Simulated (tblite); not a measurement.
Compound: C5H15AlO.
SMILES with atom numbers: `[CH3:1][CH:2]([CH3:3])[CH2:4][O+:5]([CH3:6])[AlH3-:7]` (hydrogens: H8, H9, H10 on C1; H11 on C2; H12, H13, H14 on C3; H15, H16 on C4; H17, H18, H19 on C6; H20, H21, H22 on Al7)

Computed with GFN2-xTB (tblite), gas phase: L-BFGS steps from a force-field or distance-geometry start until the largest atomic force falls under 0.01 eV/Å.

Step 53: E = -640.2104 eV
```
atom  x, y, z in Å  |  force x, y, z in eV/Å
C1     -1.6424   -1.3432    0.5470    0.025   0.031  -0.026
C2     -1.1845   -0.1165   -0.2477    0.006   0.040  -0.016
C3     -2.2843    0.9470   -0.2626   -0.054   0.028   0.029
C4      0.0730    0.5431    0.3457   -0.033  -0.008   0.009
O5      1.3260    0.0358   -0.0837   -0.062  -0.015   0.007
C6      1.6518   -1.2830    0.3026    0.006  -0.019  -0.020
Al7     2.5316    1.3132   -0.7937    0.028  -0.066  -0.017
H8     -2.6142   -1.6858    0.1963    0.039   0.058  -0.052
H9     -0.9445   -2.1676    0.4320   -0.016  -0.016   0.092
H10    -1.7408   -1.1009    1.6045    0.038  -0.006  -0.042
H11    -0.9671   -0.4119   -1.2786    0.026  -0.035  -0.002
H12    -3.2641    0.5062   -0.4118   -0.031  -0.103  -0.070
H13    -2.2975    1.4691    0.6894   -0.051   0.058   0.061
H14    -2.1182    1.6712   -1.0548    0.072   0.024   0.027
H15     0.0223    0.5126    1.4427    0.034   0.009  -0.039
H16     0.1064    1.5915    0.0219    0.052  -0.052   0.058
H17     1.3734   -1.4741    1.3413    0.008   0.068   0.016
H18     1.1740   -2.0153   -0.3495   -0.062  -0.019  -0.029
H19     2.7314   -1.3682    0.1935    0.052  -0.010  -0.014
H20     3.5858    0.2673   -1.3199    0.011  -0.003  -0.003
H21     2.8708    2.1013    0.5267   -0.025   0.050   0.026
H22     1.6008    2.0274   -1.8422   -0.064  -0.013   0.008
```

Step 54: E = -640.2136 eV
```
atom  x, y, z in Å  |  force x, y, z in eV/Å
C1     -1.6436   -1.3430    0.5480    0.073   0.072  -0.061
C2     -1.1822   -0.1169   -0.2463    0.043   0.045  -0.003
C3     -2.2801    0.9474   -0.2638   -0.031  -0.001   0.030
C4      0.0736    0.5443    0.3519   -0.021  -0.066  -0.011
O5      1.3284    0.0413   -0.0820   -0.119  -0.075   0.045
C6      1.6505   -1.2803    0.3012   -0.019  -0.032  -0.033
Al7     2.5283    1.3120   -0.7971    0.013  -0.013  -0.020
H8     -2.6102   -1.6880    0.1895    0.005   0.036  -0.061
H9     -0.9399   -2.1624    0.4405   -0.019  -0.047   0.092
H10    -1.7503   -1.0974    1.6023    0.028   0.000   0.007
H11    -0.9609   -0.4146   -1.2760    0.024  -0.020   0.005
H12    -3.2561    0.5062   -0.4284   -0.070  -0.096  -0.067
H13    -2.3010    1.4608    0.6922   -0.067   0.062   0.073
H14    -2.1036    1.6773   -1.0471    0.067   0.048  -0.002
H15     0.0249    0.5025    1.4491    0.031   0.033  -0.060
H16     0.1011    1.5938    0.0331    0.071  -0.045   0.070
H17     1.3724   -1.4715    1.3407    0.039   0.077  -0.001
H18     1.1651   -2.0122   -0.3481   -0.045   0.019  -0.024
H19     2.7290   -1.3714    0.1849    0.041  -0.006   0.002
H20     3.5833    0.2688   -1.3178    0.030  -0.023  -0.021
H21     2.8736    2.1054    0.5202   -0.033   0.052   0.012
H22     1.5872    2.0169   -1.8478   -0.040  -0.019   0.028
```

Step 55: E = -640.2181 eV
```
atom  x, y, z in Å  |  force x, y, z in eV/Å
C1     -1.6464   -1.3419    0.5481    0.079   0.095  -0.049
C2     -1.1771   -0.1168   -0.2425    0.060   0.033   0.014
C3     -2.2734    0.9488   -0.2660   -0.001  -0.034   0.013
C4      0.0750    0.5439    0.3650   -0.004  -0.117  -0.029
O5      1.3320    0.0491   -0.0748   -0.153  -0.147   0.065
C6      1.6504   -1.2773    0.2988   -0.048  -0.045  -0.043
Al7     2.5224    1.3107   -0.8042   -0.007   0.061  -0.008
H8     -2.6046   -1.6911    0.1727    0.005   0.019  -0.055
H9     -0.9353   -2.1562    0.4580   -0.023  -0.072   0.082
H10    -1.7723   -1.0929    1.5995    0.019   0.005   0.012
H11    -0.9488   -0.4191   -1.2701    0.018   0.015   0.019
H12    -3.2442    0.5055   -0.4546   -0.078  -0.059  -0.055
H13    -2.3076    1.4525    0.6953   -0.087   0.043   0.055
H14    -2.0789    1.6855   -1.0381    0.044   0.059  -0.013
H15     0.0284    0.4852    1.4616    0.021   0.057  -0.067
H16     0.0948    1.5956    0.0565    0.095  -0.023   0.079
H17     1.3726   -1.4700    1.3394    0.078   0.072  -0.029
H18     1.1545   -2.0049   -0.3502   -0.014   0.064  -0.002
H19     2.7282   -1.3758    0.1737    0.001   0.004   0.020
H20     3.5756    0.2679   -1.3190    0.052  -0.043  -0.041
H21     2.8806    2.1191    0.5052   -0.049   0.037  -0.021
H22     1.5636    2.0011   -1.8554   -0.009  -0.027   0.052
```

Step 56: E = -640.2236 eV
```
atom  x, y, z in Å  |  force x, y, z in eV/Å
C1     -1.6488   -1.3392    0.5479    0.069   0.066  -0.021
C2     -1.1703   -0.1159   -0.2379    0.044   0.006   0.027
C3     -2.2667    0.9501   -0.2677    0.019  -0.045  -0.014
C4      0.0774    0.5416    0.3788    0.015  -0.121  -0.038
O5      1.3357    0.0567   -0.0666   -0.137  -0.180   0.043
C6      1.6509   -1.2736    0.2950   -0.066  -0.062  -0.035
Al7     2.5165    1.3096   -0.8115   -0.032   0.120  -0.001
H8     -2.5974   -1.6925    0.1524    0.006   0.003  -0.044
H9     -0.9326   -2.1511    0.4812   -0.023  -0.079   0.053
H10    -1.7970   -1.0882    1.5952    0.000   0.026   0.034
H11    -0.9349   -0.4249   -1.2623    0.013   0.062   0.017
H12    -3.2310    0.5033   -0.4890   -0.034   0.009  -0.028
H13    -2.3211    1.4418    0.7012   -0.100  -0.009  -0.009
H14    -2.0487    1.6975   -1.0242    0.001   0.043   0.001
H15     0.0345    0.4659    1.4738    0.000   0.075  -0.042
H16     0.0894    1.5956    0.0829    0.119   0.012   0.083
H17     1.3758   -1.4642    1.3372    0.110   0.037  -0.038
H18     1.1400   -1.9933   -0.3530    0.019   0.076   0.018
H19     2.7279   -1.3823    0.1601   -0.055   0.021   0.030
H20     3.5674    0.2641   -1.3194    0.070  -0.050  -0.058
H21     2.8862    2.1372    0.4867   -0.061   0.021  -0.048
H22     1.5364    1.9808   -1.8616    0.023  -0.028   0.067
```

Problem. Estimate the geometry and energy of step 57. (The exact step hangs on the optimiser's Hessian estimate; all steps are aligned on step 56, rigid shifts and turns removed.)

Solution. E = -640.2283 eV, largest force 0.170 eV/Å
```
atom  x, y, z in Å  |  force x, y, z in eV/Å
C1     -1.6523   -1.3363    0.5471    0.015  -0.007   0.040
C2     -1.1635   -0.1147   -0.2323    0.003  -0.019   0.030
C3     -2.2613    0.9511   -0.2697    0.034  -0.037  -0.032
C4      0.0808    0.5370    0.3925    0.018  -0.064  -0.023
O5      1.3388    0.0607   -0.0570   -0.075  -0.152  -0.012
C6      1.6532   -1.2721    0.2915   -0.066  -0.059  -0.006
Al7     2.5107    1.3105   -0.8184   -0.035   0.121   0.009
H8     -2.5927   -1.6924    0.1301    0.061   0.007  -0.006
H9     -0.9333   -2.1489    0.5038   -0.039  -0.050   0.022
H10    -1.8237   -1.0851    1.5922   -0.007   0.036  -0.010
H11    -0.9215   -0.4281   -1.2540    0.009   0.094   0.011
H12    -3.2200    0.5011   -0.5165    0.017   0.063  -0.006
H13    -2.3353    1.4368    0.7031   -0.093  -0.063  -0.070
H14    -2.0252    1.7060   -1.0151   -0.035   0.019   0.018
H15     0.0405    0.4495    1.4858   -0.020   0.072  -0.005
H16     0.0890    1.5942    0.1094    0.127   0.027   0.079
H17     1.3813   -1.4617    1.3346    0.113  -0.012  -0.031
H18     1.1321   -1.9813   -0.3591    0.033   0.044   0.031
H19     2.7298   -1.3871    0.1522   -0.091   0.034   0.021
H20     3.5575    0.2569   -1.3243    0.065  -0.028  -0.055
H21     2.8920    2.1585    0.4667   -0.070  -0.004  -0.070
H22     1.5123    1.9643   -1.8635    0.037  -0.021   0.064
```

The energy changes by -0.0047 eV. The first-order estimate −F·Δx gives -0.0066 eV and the mean of the old and new forces, exact on a quadratic surface, -0.0046 eV. The step makes an angle of 81° with the force vector and moves no atom by more than 0.030 Å.

The cost below is that of the whole relaxation. The run took 1.6 s of wall time on one thread of an Arm Neoverse N1, shared host with 64 logical CPUs at a one-minute load of 54.
